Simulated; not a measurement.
Reactions of CH6AlFSi, SMILES `C[SiH2][AlH][F]`.

Computed with an electronic-structure code on PBE0-D4/def2-TZVP structures; ΔE is electronic, products minus reactants. CCSD(T)/CBS is the MP2 limit (def2-TZVPP, def2-QZVPP) plus CCSD(T) − MP2 in def2-TZVPP, frozen cores. This one scheme is used for every species. Functionals use def2-TZVPP. For Ga, Se outer-core shells are correlated without core-valence functions, which leaves a few kJ/mol of doubt a bond. Scalar relativity is left out up to krypton. Each species was taken in one conformer, which may not be the lowest.

| reaction | ωB97M-V (kcal/mol) | HF/CBS(def2) (kcal/mol) |
| --- | --- | --- |
| `C[SiH2][AlH][F]` + `[SH][GaH2]` → `C[SiH2][S][GaH2]` + `[F][AlH2]` | -16.9 | -16.2 |
| `C[SiH2][AlH][F]` + `[SiH3][SeH]` → `C[SiH2][SiH2][SeH]` + `[F][AlH2]` | -1.9 | 0.2 |
| `C[SiH2][AlH][F]` + H–F → `[F][AlH][F]` + `C[SiH3]` | -47.0 | -51.6 |
| `C[SiH2][AlH][F]` → `F[CH2][AlH][SiH3]` | 70.3 | 71.0 |
| `C[SiH2][AlH][F]` → `F[SiH2][CH2][AlH2]` | 7.3 | 6.6 |
| `C[SiH2][AlH][F]` + `NBF` → `C[SiH2]B(N)F` + `[F][AlH2]` | 4.9 | 6.4 |
| `C[SiH2][AlH][F]` + `CB[SiH2]O` → `C[BH][AlH][F]` + `C[SiH2][SiH2]O` | 3.5 | 3.7 |
| `C[SiH2][AlH][F]` + H₂O → `O[SiH2][AlH][F]` + CH₄ | -20.2 | -24.1 |
| `C[SiH2][AlH][F]` + `CCC` → `CC[CH2][AlH][F]` + `C[SiH3]` | 0.1 | 1.6 |
| `C[SiH2][AlH][F]` + `C=C([SiH3])OC` → `C=C([SiH3])[O][AlH][F]` + `C[SiH2]C` | -52.1 | -52.9 |

Problem. Give the CCSD(T)/CBS values in the same order. (An estimate is asked.)

Solution. The program gave: -16.4, -1.6, -45.4, 72.6, 9.1, 5.9, 3.8, -19.5, 1.7, -51.4 kcal/mol.

Largest T1 diagnostic: 0.013, for `C=C([SiH3])[O][AlH][F]`.

Wall times of runs on species here (2 to 13 atoms): PBE0-D4/def2-TZVPP single point (24 runs), 0.15 to 6.5 s each on 2 to 4 threads; PBE0-D4/def2-TZVP vibrational analysis (20 runs), 0.8 s to 2.9 min each on 2 to 4 threads, plus one NVIDIA H100 GPU for one of the runs. They ran on various AMD EPYC, Arm Neoverse and Intel Xeon processors (where recorded). Some hosts and some GPUs were shared, and the program was a development build.
